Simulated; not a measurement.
`CO[SiH](F)S`. Total charge 0; spin multiplicity 1.

Cartesian coordinates in Å:
```
C 1.212 -0.779 0.784
O 0.005 -0.051 0.655
Si -0.779 0.183 -0.746
F 0.271 0.748 -1.808
S -2.365 1.530 -0.408
H 1.506 -0.756 1.834
H 1.080 -1.822 0.480
H 2.009 -0.332 0.183
H -1.331 -1.057 -1.331
H -1.608 2.336 0.358
```

Problem. List the harmonic frequencies (cm⁻¹, unscaled) at PBE0-D4/def2-TZVP. (Estimate.)

Solution. Computed: 70, 78, 111, 155, 223, 284, 367, 530, 694, 776, 838, 881, 907, 1146, 1181, 1215, 1482, 1496, 1499, 2259, 2707, 3031, 3101, 3137.

Problem. Is this a minimum?

Solution. Yes, all 24 modes are real.

Problem. Give the ideal-gas thermochemistry at 298.15 K and 1 bar (rigid rotor, harmonic oscillator; point group C1, symmetry number 1).

Solution. Zero-point energy 168.5 kJ/mol; H(298) − E = 191.2 kJ/mol; entropy 366.9 J/(mol·K), of which translation 167.7, rotation 114.4, vibration 84.7; G(298) − E = 81.8 kJ/mol. Modes under 100 cm⁻¹ are hindered rotations or soft bends, so the harmonic entropy is rough.

Wall-clock times of runs on this molecule (10 atoms): PBE0-D4/def2-TZVP relaxation, 60 s; PBE0-D4/def2-TZVP vibrational analysis, 2.4 min. They ran on 4 threads of Intel Xeon at 2.8 GHz. The hosts were shared, so the times are rough. The program was a development build.
